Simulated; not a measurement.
Values are calculated unless marked as measured or tabulated.
Rg XXIX, configuration [Hg] 6p3 (not the ground configuration).

Level of theory: Dirac Kohn-Sham, PBE, spin-unpolarised, spherical densities, finite nucleus; open shells are shared between the two j in proportion to 2j + 1; Fermi nuclear charge, rms radius 6.05 fm (estimated from 0.836 A^(1/3) + 0.57 fm) (a radial shooting solver on a logarithmic mesh with Libxc functionals).

Energy parts (hartree):
part                        energy
total                  -45871.5491
kinetic                 64956.2832
electron-nucleus      -124067.7387
Hartree                 13894.6936
exchange-correlation     -654.7873

Orbitals (lengths in bohr, moments of r in powers of bohr; <r^-3> diverges for s and p1/2; r(max) is where P^2 peaks):
| orbital | occ. | eigenvalue (hartree) | <1/r> | <r^4> | r(max) | <r^-3> |
|---|---|---|---|---|---|---|
| 1s1/2 | 2 | -6890.957 | 181.6 | 6.627e-08 | 0.005412 | - |
| 2s1/2 | 2 | -1417.162 | 48.50 | 7.997e-06 | 0.03526 | - |
| 2p1/2 | 2 | -1381.785 | 49.15 | 4.176e-06 | 0.02312 | - |
| 2p3/2 | 4 | -1003.414 | 28.44 | 0.00001223 | 0.03495 | 71540 |
| 3s1/2 | 2 | -400.3091 | 17.03 | 0.0002874 | 0.1014 | - |
| 3p1/2 | 2 | -382.8338 | 17.09 | 0.0002316 | 0.09224 | - |
| 3p3/2 | 4 | -291.4948 | 11.58 | 0.0005010 | 0.1152 | 19390 |
| 3d3/2 | 4 | -263.8906 | 11.48 | 0.0003019 | 0.08712 | 3508 |
| 3d5/2 | 6 | -248.1000 | 10.65 | 0.0003672 | 0.09275 | 2353 |
| 4s1/2 | 2 | -134.0933 | 7.277 | 0.005347 | 0.2242 | - |
| 4p1/2 | 2 | -125.5444 | 7.209 | 0.005140 | 0.2184 | - |
| 4p3/2 | 4 | -99.39577 | 5.334 | 0.009918 | 0.2601 | 5720 |
| 4d3/2 | 4 | -86.03803 | 5.170 | 0.009350 | 0.2459 | 1014 |
| 4d5/2 | 6 | -81.74754 | 4.872 | 0.01094 | 0.2566 | 656.5 |
| 4f5/2 | 6 | -64.31789 | 4.666 | 0.008786 | 0.2094 | 179.4 |
| 4f7/2 | 8 | -63.04638 | 4.556 | 0.009442 | 0.2139 | 162.8 |
| 5s1/2 | 2 | -54.40135 | 3.446 | 0.07084 | 0.4429 | - |
| 5p1/2 | 2 | -50.52187 | 3.359 | 0.07573 | 0.4461 | - |
| 5p3/2 | 4 | -42.46042 | 2.665 | 0.1336 | 0.5187 | 1806 |
| 5d3/2 | 4 | -36.62438 | 2.507 | 0.1580 | 0.5304 | 303.6 |
| 5d5/2 | 6 | -35.35645 | 2.397 | 0.1797 | 0.5492 | 196.5 |
| 5f5/2 | 0 | -28.21606 | 2.168 | 0.2357 | 0.5652 | 47.51 |
| 5f7/2 | 0 | -27.88279 | 2.132 | 0.2481 | 0.5736 | 43.20 |
| 6s1/2 | 2 | -27.91636 | 1.850 | 0.6611 | 0.8040 | - |
| 6p1/2 | 1 | -26.16250 | 1.792 | 0.7428 | 0.8247 | - |
| 6p3/2 | 2 | -23.15311 | 1.507 | 1.176 | 0.9353 | 696.5 |
| 6d3/2 | 0 | -20.49702 | 1.412 | 1.499 | 0.9887 | 117.3 |
| 6d5/2 | 0 | -20.00546 | 1.367 | 1.653 | 1.016 | 76.90 |
| 7s1/2 | 0 | -17.14564 | 1.150 | 4.053 | 1.322 | - |

The highest occupied level is 6p3/2 at -630.03 eV. The configuration is held as typed, so some empty levels lie below it. The electron density at the nucleus is 3.201e+07 e/bohr^3. Summed over all electrons, <r^2> = 12.42 bohr^2, which gives a Langevin (diamagnetic) susceptibility term of -9.84 x 10^-6 cm^3/mol. The density falls to 0.001 e/bohr^3 at r = 1.79 bohr.

Run time: the calculation behind this took 0.14 s of wall time on one thread (processor not recorded).
